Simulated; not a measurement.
Reactions of C₂H₃NSe, SMILES `[SeH]C1=NC1`.

Program: an electronic-structure code. Geometries: PBE0-D4/def2-TZVP. ΔE: electronic, gas phase. CBS: MP2 limit from def2 TZ/QZ plus the TZ coupled-cluster correction, frozen cores. This one scheme is used for every species. Double bonds are as drawn, so ΔE can hold a change between cis and trans. Functionals use def2-TZVPP. For Ge, Se outer-core shells are correlated without core-valence functions, which leaves a few kJ/mol of doubt a bond. Scalar relativity is left out up to krypton. One conformer a species, not always the lowest.

| reaction | CCSD(T)/CBS(def2) (kcal/mol) |
| --- | --- |
| `[SeH]C1=NC1` + `O[SiH](O)O` → `O[Si](O)(O)[SeH]` + `C1=NC1` | -20.5 |
| `[SeH]C1=NC1` + CH₃OH → `COC1=NC1` + H₂Se | ? |
| `[SeH]C1=NC1` + `C=C[SiH3]` → `C=C([SiH3])[SeH]` + `C1=NC1` | 2.4 |
| `[SeH]C1=NC1` + `[CH3][AlH][C](=N)O` → `[CH3][AlH][C](=N)[SeH]` + `OC1=NC1` | 5.9 |
| `[SeH]C1=NC1` + `C1=NCC1` → `[SeH]C1CC=N1` + `C1=NC1` | 3.6 |
| `[SeH]C1=NC1` + H₂S → `SC1=NC1` + H₂Se | 0.2 |
| `[SeH]C1=NC1` + `C[O][GeH]([OH])[Cl]` → `C[O][GeH]([Cl])[SeH]` + `OC1=NC1` | -0.8 |
| `[SeH]C1=NC1` + `CO/C=C/O` → `CO/C=C\[SeH]` + `OC1=NC1` | ? |
| `[SeH]C1=NC1` + PH₃ → `P[SeH]` + `C1=NC1` | -8.8 |
| `[SeH]C1=NC1` + `CBOC` → `COB(C)[SeH]` + `C1=NC1` | ? |

Question: Fill in the missing values. (Estimate.)

Answer: Computed: `[SeH]C1=NC1` + CH₃OH → `COC1=NC1` + H₂Se: -0.2 kcal/mol; `[SeH]C1=NC1` + `CO/C=C/O` → `CO/C=C\[SeH]` + `OC1=NC1`: -6.8 kcal/mol; `[SeH]C1=NC1` + `CBOC` → `COB(C)[SeH]` + `C1=NC1`: -21.8 kcal/mol.

Largest T1 diagnostic: 0.014, for `[CH3][AlH][C](=N)O`.

Wall-clock times of runs on species here (3 to 12 atoms): PBE0-D4/def2-TZVPP single point (24 runs), 0.25 to 8.5 s each on 2 to 4 threads; CCSD(T)/def2-TZVPP single point (24 runs), 0.3 s to 4.9 min each on 2 to 4 threads, plus one NVIDIA H100 GPU for one of the runs. They ran on various AMD EPYC, Arm Neoverse and Intel Xeon processors (where recorded). Some hosts and some GPUs were shared, and the program was a development build.
